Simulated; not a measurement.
All-electron atom: neutral hafnium in [Xe] 4f14 6s2 6d2 (not the ground configuration). All-electron calculation, Dirac Kohn-Sham, LDA (Slater exchange, Perdew-Wang correlation), spin-unpolarised, spherical densities, finite nucleus; open shells are shared between the two j in proportion to 2j + 1; Fermi nuclear charge, rms radius 5.347 fm. Program: a radial shooting solver on a logarithmic mesh with Libxc functionals.

Unscreened Slater integrals over Kohn-Sham orbitals (eV). Large and small components are both included.

| integral | value |
|---|---|
| F0(6d5/2,6d5/2) | 3.3255 |
| F2(6d5/2,6d5/2) | 1.7542 |
| F4(6d5/2,6d5/2) | 1.1651 |
| F0(6d5/2,6d3/2) | 3.3593 |
| F2(6d5/2,6d3/2) | 1.7698 |
| G2(6d5/2,6d3/2) | 1.7688 |
| G4(6d5/2,6d3/2) | 1.1742 |
| F0(6d5/2,6s1/2) | 4.2060 |
| G2(6d5/2,6s1/2) | 0.33519 |
| F0(6d5/2,4f7/2) | 4.5759 |
| F2(6d5/2,4f7/2) | 0.27471 |
| F4(6d5/2,4f7/2) | 0.11092 |
| G1(6d5/2,4f7/2) | 0.091453 |
| G3(6d5/2,4f7/2) | 0.081517 |
| G5(6d5/2,4f7/2) | 0.063889 |
| F0(6d3/2,6d3/2) | 3.3945 |
| F2(6d3/2,6d3/2) | 1.7877 |
| F0(6d3/2,6s1/2) | 4.2873 |
| G2(6d3/2,6s1/2) | 0.38414 |
| F0(6d3/2,4f7/2) | 4.6690 |
| F2(6d3/2,4f7/2) | 0.28573 |
| G3(6d3/2,4f7/2) | 0.085357 |
| G5(6d3/2,4f7/2) | 0.066817 |
| F0(6s1/2,6s1/2) | 8.3707 |
| F0(6s1/2,4f7/2) | 10.952 |
| G3(6s1/2,4f7/2) | 0.40181 |
| F0(4f7/2,4f7/2) | 37.305 |
| F2(4f7/2,4f7/2) | 17.663 |
| F4(4f7/2,4f7/2) | 11.068 |
| F6(4f7/2,4f7/2) | 7.9586 |

Time and hardware: the calculation behind this took 0.17 s on one thread (processor not recorded).
